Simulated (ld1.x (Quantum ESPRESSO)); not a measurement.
## Configuration tests for zinc (Zn) (ultrasoft)

| Property | Result |
| --- | --- |
| Element | Zn (Z = 30) |
| Generator | ld1.x (Quantum ESPRESSO) 7.5 |
| Type | ultrasoft |
| Functional | PBE |
| Relativity | scalar-relativistic |
| Frozen core | [Ne] |
| Valence charge | 20 |
| Reference configuration | 3s2 3p6 3d10 4s1.5 4p0.5 |
| Partial waves | 3s (bound): rcut 0.90, rcutus 1.00 bohr; 4s (bound): rcut 0.90, rcutus 1.00 bohr; 3p (bound): rcut 1.00, rcutus 1.30 bohr; 4p (bound): rcut 1.00, rcutus 1.30 bohr; 3d (bound): rcut 0.95, rcutus 1.20 bohr; 3d channel at 3.8 Ry: rcut 0.95, rcutus 1.20 bohr |
| Local potential | all-electron potential smoothed inside 1.00 bohr (lloc = -1) |
| Core correction | a·sin(br)/r model core inside 0.70 bohr |
| Augmentation charge | PSQ, radius 0.90 bohr |

Energies are relative to the spin-unpolarised reference configuration 3s2 3p6 3d10 4s1.5 4p0.5; without spin polarisation the order of configurations can differ from experiment.

Its overlap operator is not positive definite in a basis up to 400 Ry (lowest eigenvalue s -0.11, p -30.26), so the file is unfit for use: the generalised eigenproblem breaks down once the basis is large enough, and its test numbers describe a broken file.

| valence configuration | charge | ΔE all-electron (eV) | error AE − PS (meV) |
| --- | --- | --- | --- |
| 3s2 3p6 3d10 4s2 4p0 | 0 | -2.486 | -3.3 |
| 3s2 3p6 3d10 4s1 4p0 | +1 | 7.402 | -0.5 |
| 3s2 3p6 3d10 4s0 4p0 | +2 | 25.845 | -57 |
| 3s2 3p6 3d10 4s0 4p2 | 0 | 8.072 | -67 |
| 3s2 3p6 3d9 4s0 4p0 | +3 | 66.378 | -128 |
| 3s2 3p6 3d10 4s1 4p1 | 0 | 2.600 | -1.5 |
| 3s2 3p6 3d8 4s0 4p0 | +4 | 128.193 | -345 |

Levels in the configuration 3s2 3p6 3d10 4s2 4p0:

```tsv
level	all-electron (eV)	pseudo (eV)
3s	-129.232	-129.237
3p	-83.402	-83.404
3d	-10.140	-10.147
4s	-5.978	-5.973
```

These tests converged, but a pseudo level misses the all-electron one widely, so the file describes the atom poorly there or has found another state: 3s2 3p6 3d9 4s0 4p0: empty 4p by 4.5 eV (a node warning on the way).

The ghost test of this file was not conclusive.

Run time: the calculation behind this needed 2.5 s on one thread (processor not recorded).
